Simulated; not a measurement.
Question: The mean radii <r> (bohr) of the occupied orbitals of an atom or ion are listed with their occupations. All-electron calculation, Dirac Kohn-Sham, PBE, spin-unpolarised, spherical densities, finite nucleus; Fermi nuclear charge, rms radius of each element as measured or else 0.836 A^(1/3) + 0.57 fm. Program: a radial shooting solver on a logarithmic mesh with Libxc functionals.

orbital  occ.      <r>
1s1/2       2  0.01529
2s1/2       2  0.06359
2p1/2       2  0.05196
2p3/2       4  0.06126
3s1/2       2   0.1653
3p1/2       2   0.1559
3p3/2       4   0.1728
3d3/2       4   0.1498
3d5/2       6   0.1548
4s1/2       2   0.3632
4p1/2       2   0.3632
4p3/2       4   0.3983
4d3/2       4   0.4000
4d5/2       6   0.4110
4f5/2       6   0.4149
4f7/2       8   0.4208
5s1/2       2   0.7896
5p1/2       2   0.8349
5p3/2       4   0.9205
5d3/2       4    1.102
5d5/2       6    1.139
6s1/2       2    1.930
6p1/2       2    2.280
6p3/2       2    2.580

Name the element and its charge. Open shells, if any, fill j = l - 1/2 first.

Answer: Z = 85, astatine, charge +1: At+ in [Hg] 6p4. The 1s radius gives Z: for a bare nucleus <r> = (2 gamma + 1)/(2Z) with gamma = sqrt(1 - (Z/c)^2), 0.01511 bohr for Z = 85, and screening makes it slightly larger (0.01529 here). The occupations add up to 84, and the charge is Z minus that.

The run behind this took 0.22 s of wall time on one thread (processor not recorded).
